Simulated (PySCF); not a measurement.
Isomers of C4H12O2Si2. The calculation used PySCF 2.14.0, PBE0-D3(BJ)/def2-SVP geometry optimisation, gas phase. One conformer each; no zero-point energy, no entropy. No frequencies were run at this level. Point groups hold within 0.08 Å.

Question: Rank from lowest to highest electronic energy at this level (kcal/mol).
A. `[SiH3:1][CH2:2][SiH:3]1[O:4][CH2:5][CH2:6][CH2:7][O:8]1` with Si1–C2–Si3–O4 -77°, C2–Si3–O4–C5 115°, Si3–O4–C5–C6 32°, O4–C5–C6–C7 -59°, C5–C6–C7–O8 57°
B. `[SiH3:1][O:2][C@H:3]1[CH2:4][O:5][CH2:6][CH2:7][SiH2:8]1` with Si1–O2–C3–C4 152°, O2–C3–C4–O5 -178°, C3–C4–O5–C6 -75°, C4–O5–C6–C7 73°, O5–C6–C7–Si8 -55°
C. `[SiH3:1][O:2][C@@H:3]1[CH2:4][SiH2:5][CH2:6][CH2:7][O:8]1` with Si1–O2–C3–C4 -174°, O2–C3–C4–Si5 -70°, C3–C4–Si5–C6 -43°, C4–Si5–C6–C7 43°, Si5–C6–C7–O8 -55°

Answer: A (0.0), C (32.4), B (47.3).

```json
{"SMILES": "[SiH3]C[SiH]1OCCCO1", "E (Eh)": "-888.16939", "E rel (kcal/mol)": "0.0", "dipole (D)": "1.21", "point group": "C1", "A, B, C (MHz)": "2232, 1001, 941.2"}
{"SMILES": "[SiH3]O[C@@H]1C[SiH2]CCO1", "E (Eh)": "-888.11779", "E rel (kcal/mol)": "32.4", "dipole (D)": "0.38", "point group": "C1", "A, B, C (MHz)": "2526, 960.3, 855.1"}
{"SMILES": "[SiH3]O[C@H]1COCC[SiH2]1", "E (Eh)": "-888.09404", "E rel (kcal/mol)": "47.3", "dipole (D)": "1.13", "point group": "C1", "A, B, C (MHz)": "2909, 819.5, 678.9"}
```

Q: How do the relative energies change in single points at PBE0/pcSseg-1 (no added dispersion term) on the same geometries?

A: 
| SMILES | PBE0-D3(BJ)/def2-SVP (kcal/mol) | PBE0/pcSseg-1 (kcal/mol) | shift |
| --- | --- | --- | --- |
| [SiH3]C[SiH]1OCCCO1 | 0.0 | 0.0 | 0.0 |
| [SiH3]O[C@@H]1C[SiH2]CCO1 | 32.4 | 32.8 | +0.4 |
| [SiH3]O[C@H]1COCC[SiH2]1 | 47.3 | 47.2 | -0.1 |

Each column counts from its own lowest isomer. The order is unchanged; the largest shift is 0.4 kcal/mol.

Wall time of the runs with 20 atoms in the input: PBE0/pcSseg-1 NMR shielding (3 runs), 84 to 91 s each; PBE0-D3(BJ)/def2-SVP geometry optimisation (3 runs), 4.4 to 5.9 min each. They ran on one thread of Arm Neoverse N1. This isn't a like-for-like benchmark. The hosts were shared, so the times are rough.
